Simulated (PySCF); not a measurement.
## How the electrostatic solvation energy scales with the dielectric constant

System: H2AlO2 (SMILES [OH][Al+][OH]), charge +1, singlet, geometry from GFN2-xTB (such geometries of metal compounds can be far from the true shape). Level: B3LYP/6-31G (PySCF). Sums are taken with unrounded values, so a last digit can differ.

IEF-PCM at a fixed geometry gives E(solvent) - E(gas) = -73.13 kcal/mol in water (ε = 78.3553). Other solvents: dimethylsulfoxide (ε = 46.826), acetonitrile (ε = 35.688), tetrahydrofuran (ε = 7.4257).

Q: Estimate the other solvents by scaling with f(ε) = 1 - 1/ε (Born, for a charge).

A: f = 0.9872 for water; each estimate is -73.13 × f(ε)/0.9872.
| solvent | f(ε) | estimate (kcal/mol) | IEF-PCM run (kcal/mol) |
|---|---|---|---|
| dimethylsulfoxide | 0.9786 | -72.49 | -72.44 |
| acetonitrile | 0.9720 | -72.00 | -71.91 |
| tetrahydrofuran | 0.8653 | -64.10 | -63.51 |
A sphere with this energy has the Born radius q²f/(2|ΔE|) = 2.24 Å. Cavity and dispersion terms are in neither column.
